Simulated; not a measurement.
Isolated molecules relaxed with PBE0-D4/def2-TZVP; ΔE leaves out vibrations. CBS: MP2 limit from def2 TZ/QZ plus the TZ coupled-cluster correction, frozen cores. DFT in def2-TZVPP. Each species was taken in one conformer, which may not be the lowest.

Consider the isomerisation: `FC[SiH]1CC1` → `C=C(C)[SiH2]F`.

**Question.** Is it downhill or uphill in electronic energy at CCSD(T)/CBS, and by how much? (Estimate.)

**Answer.** The calculation gave: Downhill: ΔE = -255.5 kJ/mol.

**Question.** What do these levels give: ωB97X-V, PBE0, HF/def2-TZVPP, MP2/def2-TZVPP, MP2/CBS(def2), CCSD/CBS(def2)? (An estimate is asked.)

**Answer.** The calculation gave: ωB97X-V -235.6, PBE0 -224.5, HF/def2-TZVPP -284.9, MP2/def2-TZVPP -255.8, MP2/CBS(def2) -257.4, CCSD/CBS(def2) -258.3 kJ/mol.

Largest T1 diagnostic among the species: 0.011.

From PBE to PBE0 (25 % exact exchange), in def2-TZVPP and without D4, ΔE moves by −6.4 kJ/mol. In def2-TZVPP, CCSD(T) changes the Hartree–Fock value by +31.0 kJ/mol (the triples alone add +2.7 kJ/mol) and MP2 changes it by +29.1 kJ/mol.

Wall-clock times of runs on species here (12 atoms): PBE0-D4/def2-TZVPP single point (2 runs), 2.2 to 2.9 s each; CCSD(T)/def2-TZVPP single point (2 runs), 2.1 to 2.6 min each. They ran on 4 threads of Arm Neoverse V1 or Arm Neoverse V2. The hosts were shared with other jobs. The program was a development build.
